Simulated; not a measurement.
mer-MoBr3(THF)3 (C₁₂H₂₄Br₃MoO₃), relaxed as a quartet with UKS r2SCAN-D4/def2-SVP, starting from the GFN2-xTB geometry. Force threshold 0.03 eV/Å.

In the def2 sets Mo takes a core potential; there is no spin–orbit coupling. Single mean-field runs in def2-SVP are fitted with def2-universal-jkfit.

Start:

```xyz
43

Br   -1.540    0.263    2.146
Br    1.764    0.638   -1.786
Br    0.819    3.024    1.016
C     0.539   -2.472   -0.752
C    -0.309   -3.727   -0.911
C    -1.580   -3.145   -1.532
C    -1.674   -1.763   -0.874
C    -1.166    2.361   -2.170
C    -2.486    2.947   -2.650
C    -3.125    3.368   -1.326
C    -2.555    2.357   -0.322
C     1.690   -0.583    2.844
C     3.055   -1.084    3.293
C     3.977   -0.098    2.576
C     3.217    0.201    1.279
Mo    0.182    0.690    0.263
O    -0.384   -1.476   -0.335
O    -1.513    1.632   -0.994
O     1.870   -0.262    1.467
H     1.314   -2.550    0.016
H     0.999   -2.184   -1.708
H     0.168   -4.475   -1.539
H    -0.526   -4.162    0.065
H    -1.457   -3.045   -2.611
H    -2.461   -3.750   -1.333
H    -1.953   -0.981   -1.595
H    -2.385   -1.751   -0.038
H    -0.708    1.667   -2.879
H    -0.450    3.160   -1.920
H    -2.344    3.776   -3.338
H    -3.082    2.174   -3.140
H    -2.812    4.377   -1.061
H    -4.211    3.338   -1.357
H    -2.148    2.865    0.562
H    -3.297    1.620    0.004
H     0.894   -1.329    2.916
H     1.400    0.319    3.406
H     3.168   -1.068    4.373
H     3.220   -2.100    2.930
H     4.085    0.811    3.167
H     4.965   -0.507    2.380
H     3.215    1.274    1.050
H     3.627   -0.344    0.420
```

```json
{"step": "1", "energy (eV)": "-230927.4205", "largest force component (eV/Å)": "1.134", "SCF passes": "22"}
{"step": "2", "energy (eV)": "-230927.6534", "largest force component (eV/Å)": "0.567", "SCF passes": "22"}
{"step": "3", "energy (eV)": "-230927.7124", "largest force component (eV/Å)": "0.259", "SCF passes": "22"}
{"step": "4 (rejected)", "energy (eV)": "-230927.7107", "largest force component (eV/Å)": "0.557", "SCF passes": "26"}
{"step": "5", "energy (eV)": "-230927.7440", "largest force component (eV/Å)": "0.089", "SCF passes": "21"}
{"step": "6", "energy (eV)": "-230927.7586", "largest force component (eV/Å)": "0.070", "SCF passes": "21"}
{"step": "7", "energy (eV)": "-230927.7648", "largest force component (eV/Å)": "0.121", "SCF passes": "20"}
{"step": "8", "energy (eV)": "-230927.7698", "largest force component (eV/Å)": "0.138", "SCF passes": "21"}
{"step": "9", "energy (eV)": "-230927.7738", "largest force component (eV/Å)": "0.140", "SCF passes": "20"}
{"step": "10", "energy (eV)": "-230927.7768", "largest force component (eV/Å)": "0.105", "SCF passes": "22"}
{"step": "11", "energy (eV)": "-230927.7792", "largest force component (eV/Å)": "0.046", "SCF passes": "21"}
{"step": "12", "energy (eV)": "-230927.7804", "largest force component (eV/Å)": "0.017", "SCF passes": "21"}
{"step": "13", "energy (eV)": "-230927.7811", "largest force component (eV/Å)": "0.022", "SCF passes": "20"}
{"step": "14", "energy (eV)": "-230927.7815", "largest force component (eV/Å)": "0.023", "SCF passes": "20"}
```

Force components are those of the run's own axes.

End:

Cartesian coordinates in Å:
```
Br -1.535 0.191 2.128
Br 1.796 0.772 -1.761
Br 0.821 2.982 1.150
C 0.588 -2.352 -0.819
C -0.270 -3.599 -0.952
C -1.556 -3.029 -1.556
C -1.720 -1.727 -0.786
C -1.254 2.023 -2.281
C -2.533 2.780 -2.579
C -2.793 3.473 -1.241
C -2.460 2.384 -0.238
C 1.602 -0.761 2.758
C 3.009 -1.068 3.229
C 3.790 0.103 2.634
C 3.179 0.238 1.251
Mo 0.189 0.695 0.264
O -0.361 -1.302 -0.506
O -1.418 1.582 -0.896
O 1.789 -0.212 1.417
H 1.328 -2.384 -0.005
H 1.104 -2.080 -1.755
H 0.206 -4.368 -1.579
H -0.474 -4.038 0.039
H -1.416 -2.830 -2.632
H -2.426 -3.693 -1.440
H -2.216 -0.921 -1.349
H -2.237 -1.854 0.180
H -1.077 1.127 -2.893
H -0.361 2.666 -2.333
H -2.408 3.479 -3.420
H -3.354 2.085 -2.825
H -2.104 4.325 -1.114
H -3.824 3.840 -1.123
H -2.051 2.750 0.713
H -3.304 1.706 -0.033
H 0.930 -1.626 2.669
H 1.107 0.004 3.377
H 3.070 -1.127 4.326
H 3.363 -2.026 2.811
H 3.604 1.019 3.218
H 4.876 -0.065 2.589
H 3.155 1.263 0.861
H 3.643 -0.425 0.503
```

By distances, no bond broke or formed. The bond that changes most is Mo16–O18, from 2.31 to 2.17 Å (atoms count from 1).

The force fell under the threshold at step 12, but the optimiser went on. No frequencies were taken in this run, so the end may be a saddle point.

Run time 84 s (4 threads of AMD EPYC 7R13 on a shared host and a share (37 GiB) of an NVIDIA H100 80GB HBM3), peak host memory 1 GiB.
